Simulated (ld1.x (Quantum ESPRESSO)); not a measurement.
**Pseudopotential generation for In: TM semilocal, PBEsol, scalar-relativistic.**

The input file (ld1.x (Quantum ESPRESSO) 7.5):

```
&input
   title='In', zed=49., rel=1, dft='PBESOL', iswitch=3,
   config='[Kr] 4d10 5s2 5p0.5',
   nld=3, rlderiv=2.30, eminld=-4.0, emaxld=5.0, deld=0.02
 /
 &inputp
   pseudotype=1, tm=.true., lloc=0,
   nlcc=.false.,
   file_pseudopw='In.pp', file_wfcaegen='ae.wfc', file_wfcncgen='nc.wfc'
 /
3
5P  2  1   0.50   0.00  2.10  2.10  0.0
4D  3  2  10.00   0.00  0.30  0.30  0.0
5S  1  0   2.00   0.00  1.95  1.95  0.0
 &test
   configts(1)='4d10 5s2 5p0.5'
 /
```

Command:

```bash
ld1.x < In.in > In.out
```

Resulting log (shortened: banner, matrices, multipoles, cross overlaps and the repeated all-electron block are left out):

```
[... start of the log left out ...]
     ------------------- End of pseudopotential generation -------------------

     Computing logarithmic derivative in   2.28633
     Message from routine run_pseudo:
     Warning: convergence not achieved
     Computing logarithmic derivative in   2.28633
     Computing the partial wave expansion
       no projector for channel:   0
     R is outside the sphere for l=    1 j= 0.00
     R is outside the sphere for l=    2 j= 0.00

     ---------------------- Testing the pseudopotential ----------------------

     In
     scalar relativistic calculation

     atomic number is 49.00   valence charge is 13.00
     dft =PBESOL   lsd =0 sic =0 latt =0  beta=0.20 tr2=1.0E-14
     mesh =1241 r(mesh) = 100.30140 xmin = -7.00 dx = 0.01250

     n l     nl             e AE (Ry)        e PS (Ry)    De AE-PS (Ry)
     3 2     4D   1(10.00)       -1.62408       -1.62408        0.00000
     1 0     5S   1( 2.00)       -0.84173       -0.00000       -0.84173  !
     2 1     5P   1( 0.50)       -0.39024       -0.00000       -0.39024  !

     eps = 3.2E-03  iter =201

     Etot =  -11757.778948 Ry,   -5878.889474 Ha, -159972.732176 eV
     Etotps =   -16.761617 Ry,      -8.380808 Ha,    -228.053416 eV

     Ekin =     -14.939150 Ry,      -7.469575 Ha,    -203.257484 eV
     Encl =      -2.096742 Ry,      -1.048371 Ha,     -28.527634 eV
     Ehrt =       0.622512 Ry,       0.311256 Ha,       8.469712 eV
     Ecxc =      -0.348237 Ry,      -0.174119 Ha,      -4.738010 eV

     ---------------------- End of pseudopotential test ----------------------
```

The run took about 1.9 s on one core of a shared server CPU.
